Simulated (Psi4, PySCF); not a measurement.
Here is a job for PySCF.
```python
from pyscf import gto, scf, dft

mol = gto.M(
    atom='''
Ge   -0.000000   -0.000000   -1.525124
I     0.000000    0.000000    0.920829
''',
    basis='sto-3g',
    charge=1,
    spin=0,
    verbose=4,
)

mf = dft.RKS(mol)
mf.xc = 'b97m_v'
mf.grids.atom_grid = (99, 590)
mf.grids.prune = None
mf.kernel()
```

Give the equivalent Psi4 input.

One answer among several that fit: 
```
memory 2 GB

molecule mol {
1 1
Ge   -0.000000   -0.000000   -1.525124
I     0.000000    0.000000    0.920829
}

set {
  basis sto-3g
  reference rks
  scf_type pk
  puream true
  d_convergence 1e-8
  dft_radial_points 99
  dft_spherical_points 590
}

energy('b97m-v')
print_variables()
```

Both were run: PySCF gave -8905.097640 Eh and Psi4 -8905.097548 Eh, 0.092 mEh apart.
